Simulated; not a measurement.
The numbers below are computed, except where a source is named.
All-electron atom: the berkelium ion Bk+ in [Xe] 4f14 5d10 5f10 6s1 6p6 7s1 (not the ground configuration).

Level of theory: Dirac Kohn-Sham, BLYP, spin-unpolarised, spherical densities, finite nucleus; open shells fill j = l - 1/2 first; Fermi nuclear charge, rms radius 5.82 fm (estimated from 0.836 A^(1/3) + 0.57 fm) (a radial shooting solver on a logarithmic mesh with Libxc functionals).

Energy parts (eV):
part                       energy
total                  -876164.62
kinetic                1104723.47
electron-nucleus      -2290368.34
Hartree                 323902.75
exchange-correlation    -14422.51

Orbitals (lengths in bohr, moments of r in powers of bohr; r(max) is where P^2 peaks; r(90%) holds 90 % of the orbital's charge):
orbital	occ.	eigenvalue (eV)	r(90%)	<r^2>	<1/r>	r(max)
1s1/2	2	-131715.4	0.0235	0.0002249	135.0	0.007361
2s1/2	2	-25111.92	0.0827	0.003282	34.58	0.04471
2p1/2	2	-24293.50	0.0712	0.002229	34.61	0.03137
2p3/2	4	-19296.09	0.0857	0.003387	24.24	0.04098
3s1/2	2	-6448.146	0.201	0.02127	12.50	0.1266
3p1/2	2	-6067.049	0.193	0.01897	12.43	0.1167
3p3/2	4	-4899.675	0.220	0.02503	9.678	0.1356
3d3/2	4	-4294.565	0.196	0.01865	9.582	0.1038
3d5/2	6	-4065.134	0.203	0.02024	9.059	0.1088
4s1/2	2	-1695.340	0.421	0.09753	5.367	0.2809
4p1/2	2	-1519.227	0.422	0.09651	5.262	0.2762
4p3/2	4	-1206.819	0.475	0.1228	4.318	0.3123
4d3/2	4	-926.6269	0.478	0.1205	4.144	0.2993
4d5/2	6	-870.2759	0.494	0.1286	3.960	0.3094
4f5/2	6	-501.1251	0.491	0.1186	3.712	0.2598
4f7/2	8	-485.7965	0.499	0.1224	3.643	0.2642
5s1/2	2	-387.9511	0.849	0.4056	2.420	0.5755
5p1/2	2	-316.5650	0.885	0.4349	2.309	0.5887
5p3/2	4	-238.0267	0.999	0.5546	1.950	0.6618
5d3/2	4	-133.2338	1.13	0.6834	1.729	0.7056
5d5/2	6	-121.5802	1.17	0.7340	1.656	0.7290
5f5/2	6	-10.2769	2.02	1.920	1.101	0.8942
5f7/2	4	-8.8549	2.13	2.115	1.062	0.9136
6s1/2	1	-60.3082	1.90	1.996	1.004	1.217
6p1/2	2	-39.4957	2.16	2.518	0.8870	1.323
6p3/2	4	-27.4611	2.57	3.529	0.7299	1.537
7s1/2	1	-9.3488	5.24	14.69	0.3461	3.155

The highest occupied level is 5f7/2 at -8.855 eV. The electron density at the nucleus is 9.454e+06 e/bohr^3.

Run on one thread of a shared host, so times are rough (Intel(R) Xeon(R) Platinum 8259CL CPU @ 2.50GHz): 0.31 s of CPU time, 0.31 s wall, 16 iterations on 2398 mesh points.
